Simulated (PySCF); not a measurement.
Ga(OH)3(NH3) (GaH₆NO₃), SMILES N.[OH][Ga]([OH])[OH] (of its parts, which are bonded in the computed structure), neutral, multiplicity 1.

Geometry: B3LYP-D3(BJ)/def2-SVP. The structure was generated by enumeration; whether it is a known compound was not checked. Other conformers were not sampled.

Two levels are set side by side: PBE/def2-TZVP (PySCF) and ωB97X/def2-TZVP (PySCF). Same geometry, gas phase. Differences are taken from unrounded values.

```json
[
 {"quantity": "orbital gap (eV)", "ωB97X": "12.34", "PBE": "5.16", "PBE minus ωB97X": "-7.18"},
 {"quantity": "highest occupied level (eV)", "ωB97X": "-10.40", "PBE": "-6.13", "PBE minus ωB97X": "4.27"},
 {"quantity": "lowest empty level (eV)", "ωB97X": "1.94", "PBE": "-0.97", "PBE minus ωB97X": "-2.90"},
 {"quantity": "dipole moment (D)", "ωB97X": "3.20", "PBE": "3.20", "PBE minus ωB97X": "0.00"},
 {"quantity": "mean polarisability (bohr³)", "ωB97X": "45.4", "PBE": "49.7", "PBE minus ωB97X": "4.3"}
]
```

PBE's occupied levels lie high since its potential decays too fast outside the molecule; exact exchange lowers them and widens the gap. Loosely held outer electrons make PBE densities more polarisable. Differences between two approximate levels are no errors against the true value.

Rough cost on one machine, each run with all the roots and properties that it gave: ωB97X against PBE within a factor of 2.
